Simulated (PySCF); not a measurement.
C5H9NO2.
Numbering: `[O:1]=[N+:2]([O-:3])[CH:4]1[CH2:5][CH2:6][CH2:7][CH2:8]1` (hydrogens: H9 on C4; H10, H11 on C5; H12, H13 on C6; H14, H15 on C7; H16, H17 on C8)

The same species was optimised twice, with GFN2-xTB and with PBE0-D3(BJ)/def2-SVP (PySCF), and the same property calculations (PySCF, gas phase) were run on both structures.

```csv
coordinate,GFN2-xTB,PBE0-D3(BJ)/def2-SVP,change
N2–C4 (Å),1.482,1.507,+0.025
O1=N2 (Å),1.206,1.211,+0.005
C7–C8 (Å),1.533,1.538,+0.005
C4–C8 (Å),1.533,1.538,+0.005
C4–C5 (Å),1.541,1.537,-0.004
C6–C7 (Å),1.525,1.527,+0.002
N2–O3 (Å),1.209,1.208,-0.001
C5–C6 (Å),1.525,1.525,0.000
N2–C4–C5 (°),107.0,108.3,+1.3
C6–C7–C8 (°),103.5,104.5,+1.0
O1–N2–C4 (°),118.6,117.8,-0.8
C4–C5–C6 (°),103.9,104.4,+0.5
O3–N2–C4 (°),116.2,116.8,+0.6
N2–C4–C8 (°),111.9,111.4,-0.5
O1–N2–O3 (°),125.1,125.3,+0.2
C5–C6–C7 (°),102.5,102.6,+0.1
O1–N2–C4–C5 (°),84,73,-11
```

Rotational constants: A = 4074, B = 1595, C = 1495 MHz (GFN2-xTB) against A = 4057, B = 1553, C = 1501 MHz (PBE0-D3(BJ)/def2-SVP). Point groups within 0.08 Å: C1 and C1.

On the GFN2-xTB structure: HOMO (eV) -8.38 [PBE0/pcSseg-1]; LUMO (eV) -1.60 [PBE0/pcSseg-1]; dipole (D) 3.83 [PBE0/pcSseg-1]; GIAO shielding of O1 (ppm) -299.1 [PBE0/pcSseg-1]; GIAO shielding of N2 (ppm) -160.0 [PBE0/pcSseg-1]; GIAO shielding of O3 (ppm) -339.3 [PBE0/pcSseg-1]; GIAO shielding of C4 (ppm) 102.2 [PBE0/pcSseg-1]; GIAO shielding of C5/C8 (mean) (ppm) 149.3 [PBE0/pcSseg-1]; GIAO shielding of C6/C7 (mean) (ppm) 157.2 [PBE0/pcSseg-1].

**Question.** What do these properties become on the PBE0-D3(BJ)/def2-SVP structure?

**Answer.** 
| property | level | on GFN2-xTB | on PBE0-D3(BJ)/def2-SVP | change |
| --- | --- | --- | --- | --- |
| HOMO (eV) | PBE0/pcSseg-1 | -8.38 | -8.41 | -0.03 |
| LUMO (eV) | PBE0/pcSseg-1 | -1.60 | -1.58 | +0.02 |
| dipole (D) | PBE0/pcSseg-1 | 3.83 | 3.85 | +0.02 |
| energy, GFN2-xTB geometry as zero (kcal/mol) | PBE0/pcSseg-1 | 0.0 | -0.7 | -0.7 |
| GIAO shielding of O1 (ppm) | PBE0/pcSseg-1 | -299.1 | -300.6 | -1.5 |
| GIAO shielding of N2 (ppm) | PBE0/pcSseg-1 | -160.0 | -167.3 | -7.3 |
| GIAO shielding of O3 (ppm) | PBE0/pcSseg-1 | -339.3 | -353.0 | -13.7 |
| GIAO shielding of C4 (ppm) | PBE0/pcSseg-1 | 102.2 | 96.4 | -5.8 |
| GIAO shielding of C5/C8 (mean) (ppm) | PBE0/pcSseg-1 | 149.3 | 148.5 | -0.8 |
| GIAO shielding of C6/C7 (mean) (ppm) | PBE0/pcSseg-1 | 157.2 | 156.2 | -1.0 |

The heavy atoms differ by 0.091 Å rms after alignment. Among bonds between heavy atoms N2–C4 changes most (+0.025 Å). Changes are differences of the printed values. Neither structure is proved a minimum here.

Wall times with 17 atoms in the input: PBE0/pcSseg-1 NMR shielding (2 runs), 22 to 29 s each; PBE0-D3(BJ)/def2-SVP geometry optimisation, 81 s. They ran on one thread of Arm Neoverse V1 (where recorded). Each time covers all that its run computed. Some hosts were shared, so the times are rough.
